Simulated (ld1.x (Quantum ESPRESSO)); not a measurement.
## P: TM pseudisation with PBE, scalar-relativistic reference atom.

ld1.x (Quantum ESPRESSO) 7.5 was run on this input:

```
&input
   title='P', zed=15., rel=1, dft='PBE', iswitch=3,
   config='[Ne] 3s2 3p3',
   nld=2, rlderiv=1.70, eminld=-3.0, emaxld=5.0, deld=0.02
 /
 &inputp
   pseudotype=2, tm=.true., lloc=1,
   nlcc=.false.,
   file_pseudopw='P.UPF', file_wfcaegen='ae.wfc', file_wfcncgen='nc.wfc', file_beta='beta', file_chi='chi'
 /
2
3S  1  0   2.00   0.00  1.50  1.50  0.0
3P  2  1   3.00   0.00  1.55  1.55  0.0
 &test
   configts(1)='3s2 3p3'
 /
```

Command:

```bash
ld1.x < P.in > P.out
```

Output (shortened: banner, matrices, multipoles, cross overlaps and the repeated all-electron block are left out):

```
Program LD1 v.7.5
     --------------------------- All-electron run ----------------------------

     P
     scalar relativistic calculation

     atomic number is 15.00
     dft =PBE   lsd =0 sic =0 latt =0  beta=0.20 tr2=1.0E-14
     Exchange-correlation= PBE
                           (   1   4   3   4   0   0   0)
     mesh =1147 r(mesh) = 101.18493 a.u. xmin = -7.00 dx = 0.01250
     1 Ry =  13.60569312 eV, c = 137.03599908

     n l     nl                  e(Ry)          e(Ha)          e(eV)
     1 0     1S 1( 2.00)      -153.1838       -76.5919     -2084.1715
     2 0     2S 1( 2.00)       -12.7881        -6.3941      -173.9915
     2 1     2P 1( 6.00)        -9.1501        -4.5751      -124.4937
     3 0     3S 1( 2.00)        -1.0267        -0.5134       -13.9693
     3 1     3P 1( 3.00)        -0.4047        -0.2024        -5.5068

     final scf error:  4.6E-15 reached in  24 iterations

     Etot =    -683.805637 Ry,    -341.902819 Ha,   -9303.649657 eV

     Ekin =     685.944791 Ry,     342.972395 Ha,    9332.754319 eV
     Encl =   -1630.856241 Ry,    -815.428120 Ha,  -22188.929540 eV
     Eh   =     307.091979 Ry,     153.545990 Ha,    4178.199232 eV
     Exc  =     -45.986166 Ry,     -22.993083 Ha,    -625.673668 eV

     normalization and overlap integrals

     s(1S/1S) =  1.000000  <r> =   0.1036  <r2> =    0.0144  r(max) =   0.0675
     s(2S/2S) =  1.000000  <r> =   0.5197  <r2> =    0.3221  r(max) =   0.4187
     s(2P/2P) =  1.000000  <r> =   0.4853  <r2> =    0.2957  r(max) =   0.3559
     s(3S/3S) =  1.000000  <r> =   1.8959  <r2> =    4.1855  r(max) =   1.5753
     s(3P/3P) =  1.000000  <r> =   2.3728  <r2> =    6.7870  r(max) =   1.8302

     ------------------------ End of All-electron run ------------------------

     --------------------- Generating NC pseudopotential ---------------------

      Generating local pot.: lloc=1, matching radius rcloc =   1.5500

      Wfc   3S  rcut= 1.517  Using Troullier-Martins method

     ------------------- End of pseudopotential generation -------------------

     Computing logarithmic derivative in   1.70868
     Computing logarithmic derivative in   1.70868
     Computing the partial wave expansion
     R is outside the sphere for l=    0 j= 0.00
       no projector for channel:   1

     ---------------------- Testing the pseudopotential ----------------------

     P
     scalar relativistic calculation

     atomic number is 15.00   valence charge is  5.00
     dft =PBE   lsd =0 sic =0 latt =0  beta=0.20 tr2=1.0E-14
     mesh =1147 r(mesh) = 101.18493 xmin = -7.00 dx = 0.01250

     n l     nl             e AE (Ry)        e PS (Ry)    De AE-PS (Ry)
     1 0     3S   1( 2.00)       -1.02672       -1.02673        0.00001
     2 1     3P   1( 3.00)       -0.40475       -0.40474       -0.00000

     eps = 2.9E-15  iter = 11

     Etot =    -683.805637 Ry,    -341.902819 Ha,   -9303.649657 eV
     Etotps =   -12.803155 Ry,      -6.401577 Ha,    -174.195792 eV

     Ekin =       4.534778 Ry,       2.267389 Ha,      61.698792 eV
     Encl =     -25.200285 Ry,     -12.600142 Ha,    -342.867340 eV
     Ehrt =      10.400388 Ry,       5.200194 Ha,     141.504486 eV
     Ecxc =      -2.959082 Ry,      -1.479541 Ha,     -40.260358 eV
     Epseu=       0.421046 Ry,       0.210523 Ha,       5.728628 eV

     ---------------------- End of pseudopotential test ----------------------
```

Generation and configuration tests took about 1.8 s on one core of a shared server CPU.
